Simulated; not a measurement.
Question: Coulomb parameter of the 5d shell of the osmium ion Os+ in the model configuration [Xe] 4f14 5d6 6s1, as a second difference U = [E(n + 0.25) + E(n - 0.25) - 2 E(n)] / (0.25)^2 with all orbitals relaxed. "Bare": the charge of the atom changes with n. "Screened": the 6s shell takes up the change at fixed total charge, which measures U(5d,5d) + U(6s,6s) - 2 U(5d,6s). Method: scalar-relativistic Kohn-Sham, r2SCAN, spin-unpolarised, spherical densities, finite nucleus; meta-GGA in the generalised Kohn-Sham scheme; Fermi nuclear charge, rms radius 5.4126 fm; computed with a radial shooting solver on a logarithmic mesh with Libxc functionals. Estimate both.

Answer: U(bare) = 10.388 eV, U(screened by 6s) = 0.761 eV, against the Slater integral F0(5d,5d) = 14.181 eV with frozen orbitals.

Timing: 5 timed runs behind this took 0.13 s of wall time each, on one thread (processor not recorded).
